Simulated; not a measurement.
Pb I, configuration [Xe] 4f14 5d10 6s1.75 6p2 7p0.25 (fractional occupations, a model configuration). All-electron calculation, Dirac Kohn-Sham, PW91, spin-unpolarised, spherical densities, point nucleus; open shells fill j = l - 1/2 first. Program: a radial shooting solver on a logarithmic mesh with Libxc functionals.

Unscreened Slater integrals over Kohn-Sham orbitals (cm^-1). Large and small components are both included. Empty in this configuration: 6p3/2.

integral,value
"F0(7p1/2,7p1/2)",15026
"F0(7p1/2,6p1/2)",19488
"G0(7p1/2,6p1/2)",513.62
"F0(7p1/2,6s1/2)",19684
"G1(7p1/2,6s1/2)",855.22
"F0(7p1/2,5d5/2)",19947
"G3(7p1/2,5d5/2)",278.01
"F0(7p1/2,6p3/2)",19351
"G2(7p1/2,6p3/2)",727.49
"F0(6p1/2,6p1/2)",66750
"F0(6p1/2,6s1/2)",74404
"G1(6p1/2,6s1/2)",47460
"F0(6p1/2,5d5/2)",83512
"G3(6p1/2,5d5/2)",10155
"F0(6p1/2,6p3/2)",61458
"G2(6p1/2,6p3/2)",31113
"F0(6s1/2,6s1/2)",85866
"F0(6s1/2,5d5/2)",102340
"G2(6s1/2,5d5/2)",22450
"F0(6s1/2,6p3/2)",67084
"G1(6s1/2,6p3/2)",36336
"F0(5d5/2,5d5/2)",149580
"F2(5d5/2,5d5/2)",77579
"F4(5d5/2,5d5/2)",51567
"F0(5d5/2,6p3/2)",73126
"F2(5d5/2,6p3/2)",19815
"G1(5d5/2,6p3/2)",7552.0
"G3(5d5/2,6p3/2)",6182.0
"F0(6p3/2,6p3/2)",57347
"F2(6p3/2,6p3/2)",29950

The run behind this took 0.29 s of wall time on one thread (processor not recorded).
